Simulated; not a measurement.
The numbers below are computed, except where a source is named.
Effect of the nuclear size on the bohrium ion Bh+, [Rn] 5f14 6d4 7s2. Level of theory: Dirac Kohn-Sham, exchange-only LDA, spin-unpolarised, spherical densities, finite nucleus; open shells are shared between the two j in proportion to 2j + 1; Fermi nuclear charge, rms radius 5.97 fm (a radial shooting solver on a logarithmic mesh with Libxc functionals). The rms radius is varied about that value; shifts are against it.

rms radius (fm)  total energy shift (eV)  density at nucleus (e/bohr^3)  1s1/2 shift (meV)  2s1/2 shift (meV)  6s1/2 shift (meV)  6p1/2 shift (meV)  7s1/2 shift (meV)  6d5/2 shift (meV)  7p1/2 (empty) shift (meV)
4.8921                              -544                      2.632e+07            -199000             -39800               -167              -11.7              -17.3               8.26                       1.66
5.7583                              -110                      2.302e+07             -40100              -8020              -33.7              -2.37              -3.48               1.67                      0.334
5.9733                                 0                      2.234e+07              0.000              0.000              0.000              0.000              0.000              0.000                      0.000
6.1644                              98.1                      2.177e+07              35800               7170               30.1               2.13               3.11              -1.49                     -0.298
6.929                                496                      1.977e+07             181000              36200                152               10.8               15.7              -7.54                      -1.50

Slopes of the eigenvalues against <r^2> in GHz/fm^2, as finite differences over the two radii next to the reference (eigenvalue slopes, not the field-shift constants of lines): 1s1/2 3790000, 2s1/2 759000, 6s1/2 3180, 6p1/2 225, 7s1/2 329, 6d5/2 -158, 7p1/2 (empty) -31.6.

Timing: 5 timed runs behind this needed 0.16 to 0.18 s of wall time each (median 0.16 s), on one thread (processor not recorded).
